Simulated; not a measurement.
Consider the formal exchange of groups at a B–F bond: `OBF` + `C=S` → `OBC=S` + H–F.

Calculated with an electronic-structure code (gas phase, PBE0-D4/def2-TZVP geometries, no zero-point term in ΔE). CCSD(T)/CBS is the MP2 limit (def2-TZVPP, def2-QZVPP) plus CCSD(T) − MP2 in def2-TZVPP, frozen cores. This one scheme is used for every species. DFT in def2-TZVPP. HSE06 is defined as in plane-wave codes. One conformer a species, not always the lowest.

(1) Is it downhill or uphill in electronic energy at CCSD(T)/CBS, and by how much? (Estimate.)

(2) What do these levels give: PBE0-D4, HSE06-D4, ωB97X-V, B2PLYP, PBE-QIDH, RPA@PBE/def2-TZVPP, CCSD/def2-SVP, SCS-MP2/def2-TZVPP, MP2/def2-QZVPP, SCS-MP2/def2-QZVPP, HF/CBS(def2), CCSD/CBS(def2)? (Best estimate.)

Largest T1 diagnostic among the species: 0.016.

## Answers

(1) Computed: Uphill: ΔE = +1.38 eV.

(2) The calculation gave: PBE0-D4 1.39, HSE06-D4 1.39, ωB97X-V 1.46, B2PLYP 1.49, PBE-QIDH 1.42, RPA@PBE/def2-TZVPP 1.40, CCSD/def2-SVP 1.62, SCS-MP2/def2-TZVPP 1.44, MP2/def2-QZVPP 1.37, SCS-MP2/def2-QZVPP 1.41, HF/CBS(def2) 1.66, CCSD/CBS(def2) 1.41 eV.

In def2-TZVPP, CCSD(T) changes the Hartree–Fock value by −0.23 eV (the triples alone add −0.03 eV) and MP2 changes it by −0.26 eV. The D4 term adds −0.06 eV with B3LYP and −0.03 eV with PBE0; it sums over pairs of atoms, weighted by their polarisabilities, and B3LYP, whose exchange is more repulsive, gets the larger term. From BLYP to BHLYP (50 % exact exchange), in def2-TZVPP and without D4, ΔE moves by +0.05 eV.

B3LYP here is the variant with VWN-RPA as its local correlation; programs differ in this.

Wall-clock times of runs on species here (2 to 7 atoms): CCSD(T)/def2-SVP single point (4 runs), 0.15 to 2.2 s each; HSE06-D4/def2-TZVPP single point, 2.4 s; wB97X-V/def2-TZVPP single point (4 runs), 0.4 to 7.5 s each; PBE0-D4/def2-TZVP relaxation (4 runs), 0.76 to 81 s each; MP2/def2-QZVPP single point, 17 s; PBE0-D4/def2-TZVP vibrational analysis (4 runs), 1.2 to 80 s each. They ran on 2 threads of Arm Neoverse V1 (where recorded). Some hosts were shared, and the program was a development build.
